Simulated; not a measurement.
A thermochemical cycle in electronic energies (no zero-point or thermal terms), species as SMILES, kcal/mol. Each molecule is optimised on its own at B3LYP-D3(BJ)/def2-TZVP, one conformer each, not searched for the lowest. Correlated levels leave the core frozen unless marked. Open shells are spin-unrestricted. Spin-orbit coupling is left out. No relativistic terms. CBS marks a two-point X^-3 extrapolation of the correlation energy; Hartree-Fock from the larger set. [CCSD(T)-MP2]/basis is that difference in the basis named. Anions need diffuse functions, of which def2-TZVPD holds fewer than the aug- sets.

```json
[
 {"step": "bond energy D: CB(C)Cl [chloro(dimethyl)borane] → [CH2]B(C)Cl + H atom", "RI-MP2/CBS(aug-cc-pV(T+d)Z,aug-cc-pV(Q+d)Z)+[CCSD(T)-MP2]/aug-cc-pV(T+d)Z": "103.1", "PBE0-D4/def2-TZVPD (unnamed code + dftd4)": "99.2"},
 {"step": "deprotonation energy A: CB(C)Cl [chloro(dimethyl)borane] → [CH2-]B(C)Cl + H+", "RI-MP2/CBS(aug-cc-pV(T+d)Z,aug-cc-pV(Q+d)Z)+[CCSD(T)-MP2]/aug-cc-pV(T+d)Z": "367.7", "PBE0-D4/def2-TZVPD (unnamed code + dftd4)": "369.5"},
 {"step": "ionisation of the H atom at the same level, IE", "RI-MP2/CBS(aug-cc-pV(T+d)Z,aug-cc-pV(Q+d)Z)+[CCSD(T)-MP2]/aug-cc-pV(T+d)Z": "313.7", "PBE0-D4/def2-TZVPD (unnamed code + dftd4)": "314.4"}
]
```

Task: Find the electron affinity EA, positive where the anion is bound: [CH2]B(C)Cl + e- → [CH2-]B(C)Cl.

Result: Breaking the bond, ionising the H atom and attaching the electron to the radical add up to the deprotonation, A = D + IE - EA. At RI-MP2/CBS(aug-cc-pV(T+d)Z,aug-cc-pV(Q+d)Z)+[CCSD(T)-MP2]/aug-cc-pV(T+d)Z: EA = D + IE - A = 103.1 + 313.7 - 367.7 = 49.1. At PBE0-D4/def2-TZVPD: EA = D + IE - A = 99.2 + 314.4 - 369.5 = 44.1. The functional differs from the first level by -3.9 in D, -5.0 in EA and +1.8 in A; for EA and A the gap mixes functional and basis.
